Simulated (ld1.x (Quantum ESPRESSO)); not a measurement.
# magnesium (Mg) PAW: all-electron and pseudo phase curves

ld1.x (Quantum ESPRESSO) 7.5 input, shortened:

```
&input
   title='Mg', zed=12., rel=0, dft='PZ', iswitch=3,
   config='[Ne] 3s1.5 3p0'
 /
 &inputp
   pseudotype=3, lpaw=.true., tm=.true., lloc=-2, rcloc=0.95,
   nlcc=.true., new_core_ps=.true., rcore=1.48,
   which_augfun='PSQ', rmatch_augfun=1.05
 /
4
2S  1  0   2.00   0.00  0.95  1.30  0.0
3S  2  0   1.50   0.00  0.95  1.30  0.0
2P  2  1   6.00   0.00  1.00  1.20  0.0
3P  3  1   0.00   0.00  1.00  1.20  0.0
 &test
   configts(1)='2s2 2p6 3s1.5 3p0'
 /
```

The phase is arctan(r·u′/u) with u = r·R(r), unwrapped; energies in Ry, scanned from -8 to 5 Ry. A pole is an energy at which the radial function vanishes at the test radius. The pseudo phase is shifted by a multiple of π to meet the all-electron one at the reference energy, and phase errors are pseudo minus all-electron; the curves can meet again beyond the range given. Levels narrower than the energy grid can be missing from the lists of poles.

```tsv
channel	radius (bohr)	reference energy (Ry)	poles, all-electron	poles, pseudo	unbroken range about the reference energy with phases within 0.05 rad	phase error 1 Ry above the reference energy (rad)
s	1.40	-0.59	-5.48	-5.48	the whole range	-0.000
p	1.40	-0.30	-3.09	-3.09	the whole range	+0.000
```

Phases in the s channel:

```json
{"E (Ry)": "-8.00", "all-electron": "1.136", "pseudo": "1.135"}
{"E (Ry)": "-7.52", "all-electron": "1.034", "pseudo": "1.032"}
{"E (Ry)": "-7.04", "all-electron": "0.777", "pseudo": "0.775"}
{"E (Ry)": "-6.56", "all-electron": "-0.227", "pseudo": "-0.228"}
{"E (Ry)": "-6.08", "all-electron": "-1.268", "pseudo": "-1.268"}
{"E (Ry)": "-5.60", "all-electron": "-1.537", "pseudo": "-1.537"}
{"E (Ry)": "-5.12", "all-electron": "-1.645", "pseudo": "-1.645"}
{"E (Ry)": "-4.64", "all-electron": "-1.706", "pseudo": "-1.706"}
{"E (Ry)": "-4.16", "all-electron": "-1.749", "pseudo": "-1.749"}
{"E (Ry)": "-3.68", "all-electron": "-1.783", "pseudo": "-1.783"}
{"E (Ry)": "-3.20", "all-electron": "-1.813", "pseudo": "-1.813"}
{"E (Ry)": "-2.72", "all-electron": "-1.841", "pseudo": "-1.841"}
{"E (Ry)": "-2.24", "all-electron": "-1.869", "pseudo": "-1.869"}
{"E (Ry)": "-1.76", "all-electron": "-1.899", "pseudo": "-1.899"}
{"E (Ry)": "-1.28", "all-electron": "-1.932", "pseudo": "-1.932"}
{"E (Ry)": "-0.80", "all-electron": "-1.969", "pseudo": "-1.969"}
{"E (Ry)": "-0.32", "all-electron": "-2.012", "pseudo": "-2.012"}
{"E (Ry)": "0.16", "all-electron": "-2.063", "pseudo": "-2.064"}
{"E (Ry)": "0.64", "all-electron": "-2.127", "pseudo": "-2.127"}
{"E (Ry)": "1.12", "all-electron": "-2.208", "pseudo": "-2.209"}
{"E (Ry)": "1.60", "all-electron": "-2.313", "pseudo": "-2.316"}
{"E (Ry)": "2.08", "all-electron": "-2.454", "pseudo": "-2.460"}
{"E (Ry)": "2.56", "all-electron": "-2.645", "pseudo": "-2.657"}
{"E (Ry)": "3.04", "all-electron": "-2.897", "pseudo": "-2.919"}
{"E (Ry)": "3.52", "all-electron": "-3.199", "pseudo": "-3.232"}
{"E (Ry)": "4.00", "all-electron": "-3.507", "pseudo": "-3.547"}
{"E (Ry)": "4.48", "all-electron": "-3.772", "pseudo": "-3.812"}
{"E (Ry)": "4.96", "all-electron": "-3.975", "pseudo": "-4.014"}
```

Timing: the calculation behind this took 2.5 s (wall time) on one thread (processor not recorded).
